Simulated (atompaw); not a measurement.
Building the PAW (atompaw) potential for Pr (PBE, scalar-relativistic).

Input for atompaw 4.2.0.5:

```
Pr 59
GGA-PBE scalarrelativistic loggrid 2001 logderivrange -5 5 251
6 6 5 4 0 0
6 1 0
5 2 0
4 3 3
0 0 0
c
c
c
c
v
v
c
c
c
v
v
c
c
v
v
3
3.00 2.50 2.75 2.40
n
n
y
1.25
n
y
1.95
n
custom polynom vanderbiltortho sinc
4 1 troulliermartins
2.40
3.00
2.60
2.60
3.00
3.00
1.10
1.10
PWSCFOUT
UPFDX 0.0125d0 UPFXMIN -7.d0 UPFZMESH 59.d0
END
```

Command:

```bash
atompaw < Pr.input > Pr.log
```

Output (summary file):

```
Completed calculations for Pr (AE)

 Exchange-correlation type: GGA, Perdew-Burke-Ernzerhof

 Radial integration grid is logarithmic
 r0 =   1.1407368E-04 h =   6.7303470E-03   n =      2001 rmax =   8.0000000E+01

 Scalar relativistic calculation

 AEatom converged in  99 iterations
   nz     =  59.00
   delta  =       6.109333534548E-16

 All Electron Orbital energies:
  n  l      occupancy      energy
  1  0      2.0000000E+00 -3.0735353E+03
  2  0      2.0000000E+00 -4.9445354E+02
  3  0      2.0000000E+00 -1.0667456E+02
  4  0      2.0000000E+00 -2.1203752E+01
  5  0      2.0000000E+00 -2.8685294E+00
  6  0      2.0000000E+00 -2.5449263E-01
  2  1      6.0000000E+00 -4.4240115E+02
  3  1      6.0000000E+00 -9.0190766E+01
  4  1      6.0000000E+00 -1.5819602E+01
  5  1      6.0000000E+00 -1.5783161E+00
  6  1      0.0000000E+00 -9.1525607E-02
  3  2      1.0000000E+01 -6.7059489E+01
  4  2      1.0000000E+01 -8.1220827E+00
  5  2      0.0000000E+00 -1.4878153E-01
  4  3      3.0000000E+00 -9.2037858E-02

 Total energy
   Total                    :   -18474.66115849297057

 ---
 Completed calculations for Pr (SC)

 Exchange-correlation type: GGA, Perdew-Burke-Ernzerhof

 Radial integration grid is logarithmic
 r0 =   1.1407368E-04 h =   6.7303470E-03   n =      2001 rmax =   8.0000000E+01

 Scalar relativistic calculation

 SCatom converged in   4 iterations
   nz     =  59.00
   delta  =       1.734892201675E-15

 Valence Electron Orbital energies:
  n  l      occupancy      energy
   5  0      2.0000000E+00 -2.8685294E+00
   6  0      2.0000000E+00 -2.5449263E-01
   5  1      6.0000000E+00 -1.5783161E+00
   6  1      0.0000000E+00 -9.1525607E-02
   5  2      0.0000000E+00 -1.4878153E-01
   4  3      3.0000000E+00 -9.2037860E-02

 Total energy
   Total                    :   -18474.66115850120696
   Valence                  :     -507.89335645027700

 PAW parameters:
       lmax =            3
         rc =    3.0171456802732606
        irc =         1514
   rc_shape =    2.5157836388707491
    rc_vloc =    2.7643714264295989
    rc_core =    2.4000023689967422
   Vloc: Norm-conserving Troullier-Martins with l= 4;e=   1.0000E+00
   Projector type: polynomial pseudization + Vanderbilt ortho.
   Sinc^2 compensation charge shape zeroed at   2.5158E+00

 Number of basis functions     8
 No.   n  nodes  l      Energy         Cp coeff         Occ
  1    5    4    0   -0.2868529E+01  0.7181903E+00  0.2000000E+01
  2    6    5    0   -0.2544926E+00  0.1550925E+02  0.2000000E+01
  3    5    3    1   -0.1578316E+01  0.1516461E+02  0.6000000E+01
  4    6    4    1   -0.9152561E-01  0.2752759E+03  0.0000000E+00
  5    5    2    2   -0.1487815E+00  0.1250652E+02  0.0000000E+00
  6  999    3    2    0.1250000E+01  0.8689676E+00  0.0000000E+00
  7    4    0    3   -0.9203786E-01  0.3357323E+03  0.3000000E+01
  8  999    1    3    0.1950000E+01  0.6708772E+03  0.0000000E+00

 Eigenvalues of overlap operator (in the basis of projectors):
    1        4.32599819E-01
    2        5.52031913E-01
    3        1.55930437E+00
    4        1.78255117E+00
    5        4.74573198E+01
    6        7.28014122E+01
    7        6.81423064E+02
    8        3.72068945E+08

 Orbital leakage outside PAW augmentation regions
   orb  is_core?  %out_of_sphere
   1 0    T           0.00
   2 0    T          -0.00
   3 0    T          -0.00
   4 0    T           0.00
   5 0    F           0.89
   6 0    F          84.78
   2 1    T           0.00
   3 1    T           0.00
   4 1    T           0.00
   5 1    F           4.08
   6 1    F          95.67
   3 2    T           0.00
   4 2    T           0.00
   5 2    F          49.07
   4 3    F           3.82

 Summary of PAW energies
   Total valence energy     :   -507.89335366486540
   Smooth energy            :     30.76849972791927
   One center               :   -538.66185339278468
   Smooth kinetic           :     44.63364061764432
   Vloc energy              :     -8.89358926701099
   Smooth exch-corr         :    -11.82437631702823
   One-center xc            :   -419.67842815347859
```

The run took about 74 s on one core of a shared server CPU.
